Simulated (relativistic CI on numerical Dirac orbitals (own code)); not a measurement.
Method of calculation: Dirac-Coulomb-Breit CI, KLI orbitals optimised for each configuration, model QED (radiative potential, 1s self-energy scaled to tabulated hydrogen-like ionisation energies), unscaled Slater integrals (own radial code, finite nucleus).

Configuration list (outside the closed core 1s2): 2s²2p⁶, 2s²2p⁵3s, 2s²2p⁵3p, 2s²2p⁵3d, 2s2p⁶3s, 2s2p⁶3p, 2s²2p⁵4s, 2s2p⁶3d, 2s²2p⁵4p, 2s²2p⁵4d, 2s²2p⁵4f, 2s²2p⁴3s², 2s²2p⁴3s3p, 2s²2p⁵5s, 2s²2p⁴3s3d, 2s²2p⁵5p, 2s²2p⁴3p², 2s²2p⁵5d, 2s²2p⁵5f, 2s²2p⁵5g, 2s²2p⁴3p3d, 2s2p⁶4s, 2s2p⁵3s², 2s²2p⁴3d², 2s2p⁶4p, 2s2p⁶4d, 2s2p⁶4f, 2s2p⁵3s3p, 2s2p⁵3s3d, 2s2p⁵3p², 2s2p⁵3p3d, 2s2p⁶5s, 2s2p⁶5p, 2s2p⁶5d, 2s2p⁶5f, 2s2p⁶5g. Levels of other configurations are missing.

At this charge energies of transitions that change n are usually good to better than 1 %, and those within a shell (Δn = 0) to a few per cent.

Outline of the computed level scheme of No XCIII. Lowest level of each configuration: 2s²2p⁶ ¹S0 at 0.0 eV; 2s²2p⁵3s ³P°2 at 15573.1 eV; 2s²2p⁵3p ³D2 at 15828.3 eV; 2s²2p⁵3d ³P°0 at 17930.9 eV; 2s2p⁶3s ³S1 at 23002.4 eV; 2s²2p⁵4s ³P°2 at 23028.1 eV; 2s²2p⁵4p ³D2 at 23131.0 eV; 2s2p⁶3p ³P°1 at 23260.2 eV; 2s²2p⁵4d ³P°0 at 23985.1 eV.

Some strong electric-dipole decays among the lowest 41 levels: 2s²2p⁵3d ¹P°1 → 2s²2p⁶ ¹S0 (1.1e+16 s⁻¹); 2s²2p⁵4d ¹P°1 → 2s²2p⁶ ¹S0 (3.2e+15 s⁻¹); 2s2p⁶3p ³P°1 → 2s²2p⁶ ¹S0 (2.0e+15 s⁻¹); 2s²2p⁵3s ¹P°1 → 2s²2p⁶ ¹S0 (8.4e+14 s⁻¹); 2s²2p⁵3d ³P°1 → 2s²2p⁶ ¹S0 (7.6e+14 s⁻¹); 2s2p⁶3p ³P°0 → 2s²2p⁵3p ³P1 (6.3e+14 s⁻¹); 2s2p⁶3s ¹S0 → 2s²2p⁵3s ¹P°1 (5.9e+14 s⁻¹); 2s2p⁶3s ³S1 → 2s²2p⁵3s ³P°2 (5.7e+14 s⁻¹).

LS names give the leading component of a level, which can be under half, so a name can repeat, a term be missing and a line seem to break the LS rules.

The run behind this took 4.4 s on one thread (processor not recorded).
